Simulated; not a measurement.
`C=C[CH2][AlH][Cl]` + H₂O → `[OH][AlH][Cl]` + `C=CC` at 500 K and 1 bar (formal hydrolysis of the Al–C bond).

Calculated with an electronic-structure code (gas phase, PBE0-D4/def2-TZVP geometries, no zero-point term in ΔE). CCSD(T)/CBS adds triple-zeta CCSD(T) − MP2 to the extrapolated MP2 energy (def2 sets, frozen cores). This one scheme is used for every species. Each species was taken in one conformer, which may not be the lowest.

```
            species  CCSD(T)/CBS energy (Eh)  H − E (kJ/mol)  S (J/(mol·K))
`C=C[CH2][AlH][Cl]`               -819.61045           252.7          408.4
                H₂O                -76.37941            73.2          206.3
    `[OH][AlH][Cl]`               -778.29577            87.7          327.6
             `C=CC`               -117.74610           238.4          304.6
```

H − E and S are ideal-gas, rigid-rotor, harmonic terms from PBE0-D4/def2-TZVP, for one conformer and one mirror image of each species. 1 Eh = 2625.50 kJ/mol, R = 8.31446 J/(mol·K).

By hand: ΔE, ΔH, ΔS and ΔG.

ΔE = (-778.29577) + (-117.74610) − (-819.61045) − (-76.37941) = -0.05201 Eh = -136.6 kJ/mol. Δ(H − E) = 87.7 + 238.4 − 252.7 − 73.2 = 0.2, so ΔH = -136.4 kJ/mol. ΔS = 327.6 + 304.6 − 408.4 − 206.3 = 17.5 J/(mol·K). ΔG = -136.4 − 500 × (17.5)/1000 = -145.2 kJ/mol.

By hand: the equilibrium constant, and the temperature at which ΔG would vanish if ΔH and ΔS stayed fixed.

log₁₀ K = −ΔG/(RT ln 10) = 15.2. ΔH and −TΔS have one sign here, so there is no such temperature.

ΔH outweighs TΔS. A doubt of 5 kJ/mol in ΔE shifts log₁₀ K by 0.5 here. Other conformers and mirror images would add mixing entropy, several J/(mol·K) or more a flexible species. These are equilibria of isolated gas molecules and say nothing of rates. Largest T1 diagnostic: 0.011 (customary marks: 0.02 for closed shells, 0.045 for open ones).

Wall times of runs on species here (3 to 11 atoms): PBE0-D4/def2-TZVP relaxation (4 runs), 0.8 to 35 s each; PBE0-D4/def2-TZVP vibrational analysis (4 runs), 0.8 s to 2.5 min each. They ran on 2 to 4 threads of AMD EPYC 7B13 (where recorded). Some hosts were shared, so the times are rough. The program was a development build.
